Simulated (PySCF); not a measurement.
Geometry (Å), X unknown:
| atom | x | y | z |
| --- | --- | --- | --- |
| X1 | 0.00 | 0.00 | -0.31 |
| N2 | -0.01 | -0.01 | 2.01 |
| H3 | -0.75 | -0.61 | 2.38 |
| H4 | -0.17 | 0.92 | 2.40 |
| H5 | 0.87 | -0.35 | 2.40 |
| C6 | 0.01 | -0.01 | -2.29 |
| O7 | 0.02 | -0.02 | -3.44 |
| C8 | 2.04 | 0.01 | -0.35 |
| O9 | 3.19 | 0.01 | -0.41 |
| C10 | -2.04 | 0.00 | -0.36 |
| O11 | -3.18 | 0.00 | -0.43 |
| C12 | 0.00 | 2.04 | -0.37 |
| O13 | -0.01 | 3.18 | -0.44 |
| C14 | 0.00 | -2.04 | -0.35 |
| O15 | 0.00 | -3.19 | -0.41 |

Total charge 0, multiplicity 1, PBE0-D3(BJ)/def2-SVP geometry.

GIAO shieldings of the other atoms, PBE0, x2c-TZVPall-2c with free s on X and pcSseg-1 elsewhere, two-component X2C with screened spin–orbit coupling, gas phase (PySCF).

| atoms | spin-free (ppm) | with spin–orbit (ppm) |
| --- | --- | --- |
| O7 | -90.1 | -88.9 |
| O9/O11/O13/O15 | -85.5 | -84.7 |
| N2 | 280.4 | 290.1 |
| C6 | -40.8 | -35.1 |
| C8/C10/C12/C14 | -33.0 | -29.7 |
| H3/H4/H5 | 30.38 | 30.35 |

The difference holds spin–orbit coupling.

What is X, and roughly what is its own shielding with spin–orbit coupling?

Answers

X is molybdenum (Mo); σ = 1381 ppm at X1. The compound is `[NH3]->[Mo](<-[C-]#[O+])(<-[C-]#[O+])(<-[C-]#[O+])(<-[C-]#[O+])<-[C-]#[O+]`, C5H3MoNO5.

Of two timed runs behind this (inputs of 15 atoms), the shorter took 3.4 min of wall time and the longer 12 min, on one thread of Arm Neoverse V2. The hosts were shared with other jobs, which can slow a run.
